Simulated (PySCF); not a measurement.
# Core binding energy against partial charge

Species: C3H3F3O2.
SMILES with atom numbers: `[CH3:1][O:2][C:3](=[O:4])[C:5]([F:6])([F:7])[F:8]`

Binding energies: PySCF, delta-SCF UKS SCAN, pcX-2 on the ionised atom, pcseg-1 elsewhere, spin-free X2C. Charges: PBE0/pcSseg-1 ground-state density, for the ionised atom.

```tsv
atom	environment	C 1s (eV)	Mulliken (e)	IAO (e)	Hirshfeld (e)	ESP (e)
C1	methoxy carbon	293.36	-0.047	-0.211	-0.024	-0.159
C3	ester carbonyl carbon	295.70	+0.363	+0.476	+0.185	+0.688
C5	CF3 carbon	298.87	+0.859	+0.777	+0.251	+0.423
```

**Question.** How well does each charge scheme correlate with the binding energies over these sites?

**Answer.** Mulliken: r = 1.00, slope 6.1 eV per e; IAO: r = 0.95, slope 5.2 eV per e; Hirshfeld: r = 0.93, slope 17.9 eV per e; ESP: r = 0.61, slope 3.9 eV per e. Mulliken charges have the highest r, on only 3 points.

**Question.** The point-charge model writes a binding energy as kq + V + constant, with V the potential of the other atoms' charges at the site. What does it give with the IAO charges?

**Answer.** V = Σ 14.40 eV Å × q/r over all other atoms: +4.24 eV at C1, -4.89 eV at C3, -7.73 eV at C5. Fitting binding energy − V to q gives k = 17.5 eV per e and leaves an rms residual of 0.32 eV, against 0.68 eV for the fit on q alone. The model has no term for differences in relaxation between sites.

The structure is a single PBE0-D3(BJ)/def2-SVP conformer in the gas phase; no vibrational or solvent corrections.

Conformer computed: `[CH3:1][O:2][C:3](=[O:4])[C:5]([F:6])([F:7])[F:8]`: C1–O2–C3–O4 0°, O2–C3–C5–F6 -57°.

Run times: of two timed runs behind this (inputs of 11 atoms), the shorter took 14 s of wall time and the longer 40 s, on one thread (processor not recorded). Among them: PBE0/pcSseg-1 NMR shielding, 14 s.
